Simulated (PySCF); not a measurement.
PySCF 2.14.0 with density-fitted response routines calculation with geometry from GFN2-xTB and σ from GIAO-PBE0/pcSseg-1; in vacuum, a single conformation, non-relativistic Hamiltonian, one averaged value for each set of equivalent atoms.

Shifts are taken against calculated references (same method and geometry level): $^{1}$H (σref 31.72), $^{13}$C (σref 186.93) against TMS. Acid and N–H amide carbonyl carbons lie up to 10 ppm further downfield in solution (hydrogen bonding). Shifts are as computed. Against solution values, carbons near 30 ppm lie about +3 ppm off and those near 130 ppm about +5 ppm. Of 1211 compounds with measured shifts, 218 miss one by over three times the rms of a fit or turn the order of signals round; such compounds aren't used in these exercises. OH and NH positions are gas-phase values without hydrogen bonding to other molecules.

Question: Order these molecules by the shift of their most deshielded carbon, lowest δ first.
A. CO[C@]12C=C[C@H](C=C1)O2
B. Cc1c(F)c(C)p(C)c1F
C. Fc1cc(F)c2c(c1)C2

Answer: A (158.7 ppm, alkene CH), C (175.1 ppm, aromatic carbon bearing fluorine), B (184.5 ppm, unsaturated ring carbon).

Question: Order these molecules by the shift of their most shielded carbon-bound hydrogen, lowest δ first.
A. Cc1c(F)c(C)p(C)c1F
B. CO[C@]12C=C[C@H](C=C1)O2
C. O=C(O)CCC([SiH3])([SiH3])[SiH3]

Answer: A (1.46 ppm, hydrogen on a methyl carbon bonded to P), C (2.06 ppm, hydrogen on an sp3 CH2), B (3.73 ppm, hydrogen on a methyl carbon bonded to O).

Question: How many $^{13}$C and $^{1}$H signals does each give (equivalence by symmetry and fast rotation, but not about amide C–N or C=N bonds)? `Cc1c(F)c(C)p(C)c1F`, `C=C[C@H](C#CC)C(=O)O`, `Fc1cc(F)c2c(c1)C2`, `O=C(O)CCC([SiH3])([SiH3])[SiH3]`, `CO[C@]12C=C[C@H](C=C1)O2`

Answer: Cc1c(F)c(C)p(C)c1F: 7 C, 3 H; C=C[C@H](C#CC)C(=O)O: 7 C, 6 H; Fc1cc(F)c2c(c1)C2: 7 C, 3 H; O=C(O)CCC([SiH3])([SiH3])[SiH3]: 4 C, 4 H; CO[C@]12C=C[C@H](C=C1)O2: 5 C, 4 H.

Timing: 5 timed runs behind this (PBE0/pcSseg-1 NMR shielding; inputs of 13 to 23 atoms) needed 22 s to 2 min of wall time each (median 37 s), on one thread of various Arm Neoverse processors (where recorded). Some hosts were shared with other jobs.
